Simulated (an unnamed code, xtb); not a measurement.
Two isomers of C6H4ClN

Structure I: `N#C[C@@H]1C=CC=C1Cl`, a singlet. Structure II: `N#CC1=CC=C(Cl)C1`, a singlet. Both are isolated molecules in the gas phase, relaxed with B3LYP-D3(BJ)/def2-SVP.

I (Å):

```yaml
atoms:
  - { symbol: C, position_ang: [-1.5463, -1.6345, 0.6966] }
  - { symbol: C, position_ang: [-0.7142, -1.0796, -0.3733] }
  - { symbol: C, position_ang: [0.6207, -0.5299, 0.0980] }
  - { symbol: C, position_ang: [0.7398, 0.7450, -0.3264] }
  - { symbol: C, position_ang: [-0.4642, 1.1538, -1.0621] }
  - { symbol: C, position_ang: [-1.3282, 0.1173, -1.0821] }
  - { symbol: Cl, position_ang: [-2.8881, 0.0408, -1.7984] }
  - { symbol: N, position_ang: [-2.1949, -2.0782, 1.5468] }
  - { symbol: H, position_ang: [-0.5436, -1.8807, -1.1196] }
  - { symbol: H, position_ang: [1.3339, -1.1164, 0.6749] }
  - { symbol: H, position_ang: [1.6007, 1.3942, -0.1603] }
  - { symbol: H, position_ang: [-0.6298, 2.1289, -1.5185] }
```

II (Å):

```
atom    x (Å)    y (Å)    z (Å)
   C  -0.5943  -0.5961   1.9014
   C  -0.4101  -0.3668   0.5141
   C   0.7738  -0.2130  -0.1474
   C   0.5258   0.0038  -1.5660
   C  -0.8150  -0.0182  -1.7691
   C  -1.5447  -0.2540  -0.4791
  Cl  -1.6445   0.1868  -3.2619
   N  -0.7707  -0.7847   3.0356
   H   1.7616  -0.2464   0.3128
   H   1.2892   0.1565  -2.3271
   H  -2.1593  -1.1704  -0.5183
   H  -2.2302   0.5774  -0.2388
```

Energies in hartree; the thermal terms are from GFN2-xTB frequencies at re-optimised GFN2-xTB minima (ideal gas, soft modes damped towards free rotors, one conformer each, 298.15 K, 1 atm) and include the zero-point energy:

|  | I | II |
| --- | --- | --- |
| E, CCSD(T)/def2-SVP | −744.223083 | −744.234017 |
| E, MP2/def2-SVP | −744.132302 | −744.144809 |
| E, MP2/def2-TZVPP | −744.855474 | −744.867767 |
| zero-point energy | 0.080133 | 0.080159 |
| H(298 K) − E | 0.088194 | 0.088246 |
| G(298 K) − E | 0.047929 | 0.048075 |

Correct the CCSD(T) difference for the basis set by the MP2 change, then work out ΔE, ΔE₀, ΔH and ΔG for I → II in kcal/mol (1 Eh = 627.51 kcal/mol) and the equilibrium ratio [II]/[I].

1. Differences II − I: CCSD(T) −0.010934, MP2 in the small set −0.012507, MP2 in the large set −0.012293 Eh.
2. ΔE = −0.010934 + (−0.012293 − (−0.012507)) = −0.010720 Eh = −6.73 kcal/mol.
3. ΔE₀ = ΔE + ΔZPE = −0.010720 + (+0.000026) Eh = −6.71 kcal/mol.
4. ΔH = ΔE + (+0.000052) Eh = −6.69 kcal/mol.
5. ΔG = ΔE + (+0.000146) Eh = −6.64 kcal/mol, so ΔS = (ΔH − ΔG)/T = −0.8 J/(mol K).
6. kT = 0.9442 mEh, so K = [II]/[I] = exp(−ΔG/kT) = exp(+11.20) ≈ 7.3 × 10^4.

Structure II is favoured at this temperature. An error of 1 kcal/mol in ΔG would change K by a factor of 5.4. Mirror images and further conformers aren't counted.

As drawn, both hold the same kinds of bond in the same numbers.

Other levels gave ΔE = −7.3 (GFN2-xTB); −8.4 (HF/STO-3G, GFN2-xTB geometries); −11.5 (r2SCAN-D4/def2-SVP, GFN2-xTB geometries); −9.6 (B3LYP-D3(BJ)/def2-SVP); −7.1 (HF/def2-SVP); −7.8 (MP2/def2-SVP); −6.9 (CCSD(T)/def2-SVP) kcal/mol. The correlated steps freeze 12 core orbitals. Programs: unnamed code, xtb 6.7.1.

Wall time of the runs with 12 atoms in the input: unnamed code (10 runs), 0.2 to 26 s each. They ran on 4 threads of Arm Neoverse V1. Each time covers all that its run computed. The hosts were shared with other jobs. The unnamed code was a development build.
